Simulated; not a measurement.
**Two structures, one formula**

The two ends of one reaction step of C2H11GeN, closed shell (PBE0-D4/def2-TZVP).

A:

```json
{"atom": "Ge1", "x (Å)": "0.3186", "y (Å)": "1.8169", "z (Å)": "-0.2560"}
{"atom": "H2", "x (Å)": "-2.0418", "y (Å)": "-1.6547", "z (Å)": "-1.8243"}
{"atom": "H3", "x (Å)": "0.8569", "y (Å)": "1.9643", "z (Å)": "-1.6870"}
{"atom": "H4", "x (Å)": "-1.0339", "y (Å)": "2.5226", "z (Å)": "-0.0773"}
{"atom": "H5", "x (Å)": "1.3433", "y (Å)": "2.4184", "z (Å)": "0.7391"}
{"atom": "H6", "x (Å)": "-1.6056", "y (Å)": "-1.1449", "z (Å)": "-1.4889"}
{"atom": "N7", "x (Å)": "0.0278", "y (Å)": "0.0203", "z (Å)": "0.0256"}
{"atom": "C8", "x (Å)": "1.1234", "y (Å)": "-0.8702", "z (Å)": "-0.2765"}
{"atom": "C9", "x (Å)": "-0.6600", "y (Å)": "-0.3437", "z (Å)": "1.2417"}
{"atom": "H10", "x (Å)": "1.5985", "y (Å)": "-0.5876", "z (Å)": "-1.2190"}
{"atom": "H11", "x (Å)": "0.7498", "y (Å)": "-1.8953", "z (Å)": "-0.3905"}
{"atom": "H12", "x (Å)": "1.9012", "y (Å)": "-0.8896", "z (Å)": "0.5052"}
{"atom": "H13", "x (Å)": "-1.5030", "y (Å)": "0.3281", "z (Å)": "1.4212"}
{"atom": "H14", "x (Å)": "-0.0126", "y (Å)": "-0.3246", "z (Å)": "2.1344"}
{"atom": "H15", "x (Å)": "-1.0625", "y (Å)": "-1.3602", "z (Å)": "1.1522"}
```

B:

```tsv
atom	x (Å)	y (Å)	z (Å)
Ge1	-0.4567	2.0640	-1.0298
H2	-1.8726	1.5379	-0.7675
H3	0.2216	1.2983	-2.1716
H4	-0.5776	3.5423	-1.4668
H5	0.3936	2.0291	0.2466
H6	-0.6347	-1.4751	-0.6524
N7	-0.1354	-0.8381	-0.0460
C8	1.2802	-1.1249	-0.0781
C9	-0.6923	-0.8771	1.2863
H10	1.6351	-1.1295	-1.1105
H11	1.5509	-2.0862	0.3883
H12	1.8209	-0.3364	0.4539
H13	-1.7686	-0.6990	1.2447
H14	-0.2481	-0.0778	1.8870
H15	-0.5161	-1.8277	1.8158
```

Program: an electronic-structure code. Basis: def2-TZVPP. Cores are frozen in the correlated methods. Filled d shells of the heavier atoms are correlated. The def2 sets are not built for correlating such inner shells, so the correlated values are less sure here. B3LYP uses VWN-RPA correlation.

(1) Which structure is lower at CCSD(T), and by how much? (An estimate is asked for; the value comes from the calculation.)

T1 diagnostic: at most 0.011.

## Answers

(1) Computed: B, by 30.7 kJ/mol (electronic energy, against the other). By their contacts, A is a complex of C₂H₉GeN ([CH3][N]([CH3])[GeH3]) + H₂ and B is a complex of C₂H₇N (CNC) + GeH₄.

All methods give the same order:

```json
{"method": "SPW92", "E(B) − E(A) (kJ/mol)": "-38.1"}
{"method": "PBE-D4", "E(B) − E(A) (kJ/mol)": "-33.6"}
{"method": "BLYP-D4", "E(B) − E(A) (kJ/mol)": "-29.4"}
{"method": "r2SCAN-D4", "E(B) − E(A) (kJ/mol)": "-33.7"}
{"method": "B97M-V", "E(B) − E(A) (kJ/mol)": "-42.1"}
{"method": "PBE0-D4", "E(B) − E(A) (kJ/mol)": "-37.8"}
{"method": "B3LYP-D4", "E(B) − E(A) (kJ/mol)": "-34.3"}
{"method": "r2SCAN0-D4", "E(B) − E(A) (kJ/mol)": "-37.3"}
{"method": "BHLYP-D4", "E(B) − E(A) (kJ/mol)": "-38.9"}
{"method": "CAM-B3LYP-D4", "E(B) − E(A) (kJ/mol)": "-37.5"}
{"method": "wB97X-V", "E(B) − E(A) (kJ/mol)": "-35.5"}
{"method": "wB97M-V", "E(B) − E(A) (kJ/mol)": "-36.6"}
{"method": "B2PLYP", "E(B) − E(A) (kJ/mol)": "-32.7"}
{"method": "PBE-QIDH", "E(B) − E(A) (kJ/mol)": "-33.8"}
{"method": "RPA on PBE", "E(B) − E(A) (kJ/mol)": "-29.5"}
{"method": "HF", "E(B) − E(A) (kJ/mol)": "-47.8"}
{"method": "MP2", "E(B) − E(A) (kJ/mol)": "-21.7"}
{"method": "CCSD", "E(B) − E(A) (kJ/mol)": "-34.9"}
{"method": "CCSD(T)", "E(B) − E(A) (kJ/mol)": "-30.7"}
```

Labels in which every atom is bracketed show which atoms are joined, not bond orders.

For scale, one of the runs: CCSD(T)/def2-TZVPP, 295 basis functions, launched by `dft run in.yaml --threads 8 --pin off --events-out ev --progress --plain --max-ram 19148MiB`. Hardware: 8 CPU threads of an Arm Neoverse V2, shared host. Wall time 4.5 min; peak host memory 9.6 GiB.
